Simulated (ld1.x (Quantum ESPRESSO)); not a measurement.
plutonium: RRKJ pseudisation with LDA (PZ), scalar-relativistic reference atom.

Input for ld1.x (Quantum ESPRESSO) 7.5:

```
&input
   title='Pu', zed=94., rel=1, dft='PZ', iswitch=3,
   config='[Rn] 5f6 6d1 7s1 7p0',
   nld=4, rlderiv=4.00, eminld=-6.0, emaxld=5.0, deld=0.02
 /
 &inputp
   pseudotype=2, tm=.false., lloc=0,
   nlcc=.true., new_core_ps=.true., rcore=0.80,
   file_pseudopw='Pu.UPF', file_wfcaegen='ae.wfc', file_wfcncgen='nc.wfc', file_beta='beta', file_chi='chi'
 /
4
6P  2  1   6.00   0.00  3.05  3.05  0.0
6D  3  2   1.00   0.00  3.70  3.70  0.0
5F  4  3   6.00   0.00  1.00  1.00  0.0
6S  1  0   2.00   0.00  1.40  1.40  0.0
 &test
   configts(1)='5f6 6s2 6p6 6d1 7s1 7p0'
 /
```

Command:

```bash
ld1.x < Pu.in > Pu.out
```

The program printed (shortened: banner, matrices, multipoles, cross overlaps and the repeated all-electron block are left out):

```
Program LD1 v.7.5
     --------------------------- All-electron run ----------------------------

     Pu
     scalar relativistic calculation

     atomic number is 94.00
     dft =PZ   lsd =0 sic =0 latt =0  beta=0.20 tr2=1.0E-14
     Exchange-correlation= PZ
                           (   1   1   0   0   0   0   0)
     mesh =1293 r(mesh) = 100.15362 a.u. xmin = -7.00 dx = 0.01250
     1 Ry =  13.60569312 eV, c = 137.03599908

     n l     nl                  e(Ry)          e(Ha)          e(eV)
     1 0     1S 1( 2.00)     -8990.3357     -4495.1678   -122319.7485
     2 0     2S 1( 2.00)     -1694.8185      -847.4093    -23059.1811
     2 1     2P 1( 6.00)     -1396.4426      -698.2213    -18999.5699
     3 0     3S 1( 2.00)      -430.7420      -215.3710     -5860.5429
     3 1     3P 1( 6.00)      -348.4225      -174.2112     -4740.5295
     4 0     4S 1( 2.00)      -110.9661       -55.4830     -1509.7703
     4 1     4P 1( 6.00)       -84.1158       -42.0579     -1144.4536
     3 2     3D 1(10.00)      -279.5969      -139.7985     -3804.1100
     5 0     5S 1( 2.00)       -24.7758       -12.3879      -337.0919
     5 1     5P 1( 6.00)       -16.3569        -8.1785      -222.5472
     4 2     4D 1(10.00)       -58.0058       -29.0029      -789.2091
     6 0     6S 1( 2.00)        -3.5812        -1.7906       -48.7243
     5 2     5D 1(10.00)        -7.7582        -3.8791      -105.5555
     4 3     4F 1(14.00)       -30.6064       -15.3032      -416.4212
     6 1     6P 1( 6.00)        -1.6200        -0.8100       -22.0416
     5 3     5F 1( 6.00)        -0.1213        -0.0607        -1.6507
     6 2     6D 1( 1.00)        -0.0928        -0.0464        -1.2628
     7 0     7S 1( 1.00)        -0.2855        -0.1427        -3.8843
     7 1     7P 1( 0.00)        -0.0754        -0.0377        -1.0262

     final scf error:  8.9E-15 reached in  45 iterations

     Etot =  -59112.723689 Ry,  -29556.361845 Ha, -804269.578184 eV

     Ekin =   70269.397004 Ry,   35134.698502 Ha,  956063.851580 eV
     Encl = -150379.246455 Ry,  -75189.623228 Ha,-2046013.879338 eV
     Eh   =   21950.016200 Ry,   10975.008100 Ha,  298645.184461 eV
     Exc  =    -952.890439 Ry,    -476.445219 Ha,  -12964.734887 eV

     normalization and overlap integrals

     s(1S/1S) =  1.000000  <r> =   0.0132  <r2> =    0.0002  r(max) =   0.0078
     s(2S/2S) =  1.000000  <r> =   0.0554  <r2> =    0.0037  r(max) =   0.0465
     s(2P/2P) =  1.000000  <r> =   0.0520  <r2> =    0.0033  r(max) =   0.0400
     s(3S/3S) =  1.000000  <r> =   0.1431  <r2> =    0.0235  r(max) =   0.1329
     s(3P/3P) =  1.000000  <r> =   0.1480  <r2> =    0.0254  r(max) =   0.1362
     s(4S/4S) =  1.000000  <r> =   0.3093  <r2> =    0.1079  r(max) =   0.2957
     s(4P/4P) =  1.000000  <r> =   0.3343  <r2> =    0.1268  r(max) =   0.3148
     s(3D/3D) =  1.000000  <r> =   0.1347  <r2> =    0.0212  r(max) =   0.1115
     s(5S/5S) =  1.000000  <r> =   0.6385  <r2> =    0.4557  r(max) =   0.6106
     s(5P/5P) =  1.000000  <r> =   0.7207  <r2> =    0.5829  r(max) =   0.6748
     s(4D/4D) =  1.000000  <r> =   0.3464  <r2> =    0.1380  r(max) =   0.3188
     s(6S/6S) =  1.000000  <r> =   1.4149  <r2> =    2.2393  r(max) =   1.2927
     s(5D/5D) =  1.000000  <r> =   0.8432  <r2> =    0.8077  r(max) =   0.7647
     s(4F/4F) =  1.000000  <r> =   0.3405  <r2> =    0.1354  r(max) =   0.2744
     s(6P/6P) =  1.000000  <r> =   1.7830  <r2> =    3.5939  r(max) =   1.5593
     s(5F/5F) =  1.000000  <r> =   1.4580  <r2> =    2.8266  r(max) =   0.9942
     s(6D/6D) =  1.000000  <r> =   3.8212  <r2> =   18.3173  r(max) =   2.5388
     s(7S/7S) =  1.000000  <r> =   4.1458  <r2> =   19.5511  r(max) =   3.4702
     s(7P/7P) =  1.000000  <r> =   6.4962  <r2> =   48.7135  r(max) =   5.3079

     ------------------------ End of All-electron run ------------------------

     --------------------- Generating NC pseudopotential ---------------------

      Generating local pot.: lloc=0, matching radius rcloc =   1.4000

      Computing core charge for nlcc:

       r > 0.80 : true rho core
      Core charge pseudized with two Bessel functions
      Integrated core pseudo-charge :  30.06

      Wfc   6P  rcut= 3.024  Estimated cut-off energy=       20.33 Ry
      This function has    0 nodes for 0 < r <    3.024

      Wfc   6D  rcut= 3.694  Estimated cut-off energy=       17.03 Ry
      This function has    0 nodes for 0 < r <    3.694

      Wfc   5F  rcut= 1.007  Estimated cut-off energy=      287.37 Ry
      This function has    0 nodes for 0 < r <    1.007

     ------------------- End of pseudopotential generation -------------------

     Computing logarithmic derivative in   4.00673
     Message from routine compute phi:
     negative determinant

      ld=  -0.754939 f2ae  1.355115 faenor  0.640380
     Message from routine compute phi:
     negative determinant

      ld=  -0.094814 f2ae -0.136938 faenor  0.453386
     Computing logarithmic derivative in   4.00673
     Computing the partial wave expansion
       no projector for channel:   0
     R is outside the sphere for l=    1 j= 0.00
     R is outside the sphere for l=    2 j= 0.00
     R is outside the sphere for l=    3 j= 0.00

     ---------------------- Testing the pseudopotential ----------------------

     Pu
     scalar relativistic calculation

     atomic number is 94.00   valence charge is 16.00
     dft =PZ   lsd =0 sic =0 latt =0  beta=0.20 tr2=1.0E-14
     mesh =1293 r(mesh) = 100.15362 xmin = -7.00 dx = 0.01250

     n l     nl             e AE (Ry)        e PS (Ry)    De AE-PS (Ry)
     4 3     5F   1( 6.00)       -0.12133       -0.12131       -0.00002
     1 0     6S   1( 2.00)       -3.58117       -3.58122        0.00005
     2 1     6P   1( 6.00)       -1.62003       -1.62003       -0.00000
     3 2     6D   1( 1.00)       -0.09281       -0.09281        0.00000
     2 0     7S   1( 1.00)       -0.28549       -0.28936        0.00387
     3 1     7P   1( 0.00)       -0.07542       -0.07781        0.00239

     eps = 2.3E-15  iter =  6

     Etot =  -59112.723689 Ry,  -29556.361845 Ha, -804269.578184 eV
     Etotps =  -234.461925 Ry,    -117.230962 Ha,   -3190.016997 eV

     Ekin =      89.185362 Ry,      44.592681 Ha,    1213.428663 eV
     Encl =    -290.878491 Ry,    -145.439245 Ha,   -3957.603484 eV
     Ehrt =     129.934479 Ry,      64.967240 Ha,    1767.848652 eV
     Ecxc =    -113.326621 Ry,     -56.663310 Ha,   -1541.887223 eV
     (Ecc =     -89.512636 Ry,     -44.756318 Ha,   -1217.881451 eV)
     Epseu=     -49.376654 Ry,     -24.688327 Ha,    -671.803605 eV

     ---------------------- End of pseudopotential test ----------------------
```

ld1.x takes every shell without a wave as core, so the model core holds the 7s electrons as well and exchange and correlation see them twice. This cancels in the reference configuration, but the file is broken for other ones, and its errors say nothing about a proper core correction.

Generation and configuration tests took about 5.9 s on one core of a shared server CPU.

Transferability test of the new file with ld1.x, input:

```
&input
   title='Pu', zed=94., rel=1, dft='PZ', iswitch=2,
   config='[Rn] 5f6 6d1 7s1 7p0'
 /
 &test
   file_pseudo='Pu.UPF', nconf=10,
   configts(1)='5f6 6s2 6p6 6d1 7s1 7p0',
   configts(2)='5f6 6s2 6p6 6d0 7s2 7p0',
   configts(3)='5f6 6s2 6p6 6d0 7s1 7p0',
   configts(4)='5f6 6s2 6p6 6d0 7s0 7p0',
   configts(5)='5f6 6s2 6p6 6d0.5 7s1.5 7p0',
   configts(6)='5f5 6s2 6p6 6d1 7s2 7p0',
   configts(7)='5f5 6s2 6p6 6d0 7s0 7p0',
   configts(8)='5f6 6s2 6p6 6d1 7s0 7p0',
   configts(9)='5f6 6s2 6p6 6d1 7s1 7p0', lsdts(9)=1,
   configts(10)='5f6 6s2 6p6 6d0 7s2 7p0', lsdts(10)=1
 /
```

```bash
ld1.x < Pu.test.in > Pu.test.out
```

Pseudopotential blocks of its output, shortened (energy terms left out):

```
     ---------------------- Testing the pseudopotential ----------------------

     n l     nl             e AE (Ry)        e PS (Ry)    De AE-PS (Ry)
     4 3     5F   1( 6.00)       -0.12133       -0.12131       -0.00002
     1 0     6S   1( 2.00)       -3.58117       -3.58122        0.00005
     2 1     6P   1( 6.00)       -1.62003       -1.62003       -0.00000
     3 2     6D   1( 1.00)       -0.09281       -0.09281        0.00000
     2 0     7S   1( 1.00)       -0.28549       -0.28936        0.00387
     3 1     7P   1( 0.00)       -0.07542       -0.07781        0.00239

     eps = 3.5E-15  iter = 14

     Etot =  -59112.723688 Ry,  -29556.361844 Ha, -804269.578165 eV
     Etotps =  -234.461924 Ry,    -117.230962 Ha,   -3190.016991 eV

     ---------------------- End of pseudopotential test ----------------------

          ---------------------- Testing the pseudopotential ----------------------

     n l     nl             e AE (Ry)        e PS (Ry)    De AE-PS (Ry)
     4 3     5F   1( 6.00)       -0.15615       -0.15107       -0.00509  !
     1 0     6S   1( 2.00)       -3.61991       -3.61651       -0.00340
     2 1     6P   1( 6.00)       -1.65640       -1.65310       -0.00330
     3 2     6D   1( 0.00)       -0.10948       -0.10759       -0.00189
     2 0     7S   1( 2.00)       -0.29713       -0.29888        0.00175
     3 1     7P   1( 0.00)       -0.07552       -0.07749        0.00198

     eps = 2.7E-16  iter = 13

     Etot =  -59112.913986 Ry,  -29556.456993 Ha, -804272.167294 eV
     Etotps =  -234.656076 Ry,    -117.328038 Ha,   -3192.658558 eV
     dEtot_ae =      -0.190297 Ry
     dEtot_ps =      -0.194152 Ry,   Delta E=       0.003854 Ry

     ---------------------- End of pseudopotential test ----------------------

          ---------------------- Testing the pseudopotential ----------------------

     n l     nl             e AE (Ry)        e PS (Ry)    De AE-PS (Ry)
     4 3     5F   1( 6.00)       -0.61279       -0.61535        0.00256
     1 0     6S   1( 2.00)       -4.08143       -4.08575        0.00431
     2 1     6P   1( 6.00)       -2.11786       -2.12133        0.00346
     3 2     6D   1( 0.00)       -0.51966       -0.52777        0.00811  !
     2 0     7S   1( 1.00)       -0.67808       -0.69379        0.01571  !
     3 1     7P   1( 0.00)       -0.38256       -0.40332        0.02076  !

     eps = 4.9E-15  iter =  9

     Etot =  -59112.430657 Ry,  -29556.215329 Ha, -804265.591274 eV
     Etotps =  -234.164179 Ry,    -117.082089 Ha,   -3185.965957 eV
     dEtot_ae =       0.293031 Ry
     dEtot_ps =       0.297746 Ry,   Delta E=      -0.004714 Ry

     ---------------------- End of pseudopotential test ----------------------

          ---------------------- Testing the pseudopotential ----------------------

     n l     nl             e AE (Ry)        e PS (Ry)    De AE-PS (Ry)
     4 3     5F   1( 6.00)       -1.13549       -1.14736        0.01187  !
     1 0     6S   1( 2.00)       -4.61118       -4.62414        0.01296  !
     2 1     6P   1( 6.00)       -2.64427       -2.65536        0.01109  !
     3 2     6D   1( 0.00)       -0.98139       -1.00701        0.02562  !
     2 0     7S   1( 0.00)       -1.08289       -1.13098        0.04809  !
     3 1     7P   1( 0.00)       -0.70719       -0.77922        0.07203  !

     eps = 5.8E-16  iter = 10

     Etot =  -59111.549926 Ry,  -29555.774963 Ha, -804253.608311 eV
     Etotps =  -233.254458 Ry,    -116.627229 Ha,   -3173.588572 eV
     dEtot_ae =       1.173763 Ry
     dEtot_ps =       1.207467 Ry,   Delta E=      -0.033704 Ry

     ---------------------- End of pseudopotential test ----------------------

          ---------------------- Testing the pseudopotential ----------------------

     n l     nl             e AE (Ry)        e PS (Ry)    De AE-PS (Ry)
     4 3     5F   1( 6.00)       -0.13643       -0.13411       -0.00232
     1 0     6S   1( 2.00)       -3.59812       -3.59665       -0.00148
     2 1     6P   1( 6.00)       -1.63589       -1.63444       -0.00146
     3 2     6D   1( 0.50)       -0.09957       -0.09874       -0.00084
     2 0     7S   1( 1.50)       -0.29013       -0.29300        0.00287
     3 1     7P   1( 0.00)       -0.07469       -0.07694        0.00226

     eps = 5.3E-15  iter = 17

     Etot =  -59112.819455 Ry,  -29556.409727 Ha, -804270.881136 eV
     Etotps =  -234.559655 Ry,    -117.279827 Ha,   -3191.346683 eV
     dEtot_ae =      -0.095767 Ry
     dEtot_ps =      -0.097731 Ry,   Delta E=       0.001964 Ry

     ---------------------- End of pseudopotential test ----------------------

          ---------------------- Testing the pseudopotential ----------------------

     n l     nl             e AE (Ry)        e PS (Ry)    De AE-PS (Ry)
     4 3     5F   1( 5.00)       -0.38842       -0.38429       -0.00413
     1 0     6S   1( 2.00)       -3.83876       -3.83114       -0.00762  !
     2 1     6P   1( 6.00)       -1.82451       -1.82567        0.00117
     3 2     6D   1( 1.00)       -0.17269       -0.16595       -0.00675  !
     2 0     7S   1( 2.00)       -0.33476       -0.33654        0.00179
     3 1     7P   1( 0.00)       -0.08828       -0.09147        0.00319

     eps = 5.7E-15  iter = 14

     Etot =  -59112.781937 Ry,  -29556.390968 Ha, -804270.370675 eV
     Etotps =  -234.528118 Ry,    -117.264059 Ha,   -3190.917603 eV
     dEtot_ae =      -0.058248 Ry
     dEtot_ps =      -0.066194 Ry,   Delta E=       0.007945 Ry

     ---------------------- End of pseudopotential test ----------------------

          ---------------------- Testing the pseudopotential ----------------------

     n l     nl             e AE (Ry)        e PS (Ry)    De AE-PS (Ry)
     4 3     5F   1( 5.00)       -2.10110       -2.10423        0.00313
     1 0     6S   1( 2.00)       -5.56440       -5.56575        0.00135
     2 1     6P   1( 6.00)       -3.52526       -3.53632        0.01105  !
     3 2     6D   1( 0.00)       -1.68916       -1.70407        0.01491  !
     2 0     7S   1( 0.00)       -1.66861       -1.72705        0.05844  !
     3 1     7P   1( 0.00)       -1.18990       -1.28858        0.09869  !

     eps = 6.9E-15  iter = 15

     Etot =  -59109.940120 Ry,  -29554.970060 Ha, -804231.705797 eV
     Etotps =  -231.640025 Ry,    -115.820012 Ha,   -3151.623094 eV
     dEtot_ae =       2.783568 Ry
     dEtot_ps =       2.821899 Ry,   Delta E=      -0.038332 Ry

     ---------------------- End of pseudopotential test ----------------------

          ---------------------- Testing the pseudopotential ----------------------

     n l     nl             e AE (Ry)        e PS (Ry)    De AE-PS (Ry)
     4 3     5F   1( 6.00)       -0.53764       -0.55077        0.01312  !
     1 0     6S   1( 2.00)       -4.00119       -4.01389        0.01270  !
     2 1     6P   1( 6.00)       -2.04226       -2.05348        0.01122  !
     3 2     6D   1( 1.00)       -0.46882       -0.48384        0.01502  !
     2 0     7S   1( 0.00)       -0.63829       -0.66169        0.02340  !
     3 1     7P   1( 0.00)       -0.35543       -0.38419        0.02876  !

     eps = 3.9E-15  iter = 15

     Etot =  -59112.266567 Ry,  -29556.133284 Ha, -804263.358716 eV
     Etotps =  -233.991996 Ry,    -116.995998 Ha,   -3183.623286 eV
     dEtot_ae =       0.457121 Ry
     dEtot_ps =       0.469929 Ry,   Delta E=      -0.012808 Ry

     ---------------------- End of pseudopotential test ----------------------

          ---------------------- Testing the pseudopotential ----------------------

     n l     nl             e AE (Ry)        e PS (Ry)    De AE-PS (Ry)
     4 3     5F   1( 6.00)       -0.16992       -0.16995        0.00002
     1 0     6S   1( 1.00)       -3.63234       -3.63811        0.00577  !
     2 1     6P   1( 3.00)       -1.66043       -1.66493        0.00451
     3 2     6D   1( 1.00)       -0.11524       -0.11347       -0.00177
     2 0     7S   1( 1.00)       -0.30687       -0.30745        0.00058
     3 1     7P   1( 0.00)       -0.08439       -0.08567        0.00128
     4 3     5F   2( 0.00)        0.00120        0.00036        0.00084
     1 0     6S   2( 1.00)       -3.41547       -3.40712       -0.00835  !
     2 1     6P   2( 3.00)       -1.48069       -1.47320       -0.00749  !
     3 2     6D   2( 0.00)       -0.01257       -0.01634        0.00377
     2 0     7S   2( 0.00)       -0.20590       -0.06177       -0.14413  !
     3 1     7P   2( 0.00)       -0.03136       -0.04077        0.00941  !

     eps = 2.5E-15  iter = 18

     Etot =  -59113.085032 Ry,  -29556.542516 Ha, -804274.494501 eV
     Etotps =  -234.821534 Ry,    -117.410767 Ha,   -3194.909733 eV
     dEtot_ae =      -0.361344 Ry
     dEtot_ps =      -0.359610 Ry,   Delta E=      -0.001734 Ry

     ---------------------- End of pseudopotential test ----------------------

          ---------------------- Testing the pseudopotential ----------------------

     n l     nl             e AE (Ry)        e PS (Ry)    De AE-PS (Ry)
     4 3     5F   1( 6.00)       -0.21864       -0.21414       -0.00450
     1 0     6S   1( 1.00)       -3.68743       -3.69035        0.00292
     2 1     6P   1( 3.00)       -1.70952       -1.71138        0.00186
     3 2     6D   1( 0.00)       -0.12769       -0.12630       -0.00139
     2 0     7S   1( 1.00)       -0.30747       -0.30913        0.00167
     3 1     7P   1( 0.00)       -0.07891       -0.08111        0.00220
     4 3     5F   2( 0.00)       -0.02179       -0.01504       -0.00675  !
     1 0     6S   2( 1.00)       -3.47875       -3.46839       -0.01036  !
     2 1     6P   2( 3.00)       -1.54968       -1.53849       -0.01118  !
     3 2     6D   2( 0.00)       -0.07851       -0.07717       -0.00134
     2 0     7S   2( 1.00)       -0.27839       -0.28019        0.00180
     3 1     7P   2( 0.00)       -0.07026       -0.07146        0.00120

     eps = 9.6E-15  iter = 14

     Etot =  -59113.211673 Ry,  -29556.605837 Ha, -804276.217543 eV
     Etotps =  -234.957219 Ry,    -117.478609 Ha,   -3196.755815 eV
     dEtot_ae =      -0.487985 Ry
     dEtot_ps =      -0.495294 Ry,   Delta E=       0.007309 Ry

     ---------------------- End of pseudopotential test ----------------------
```
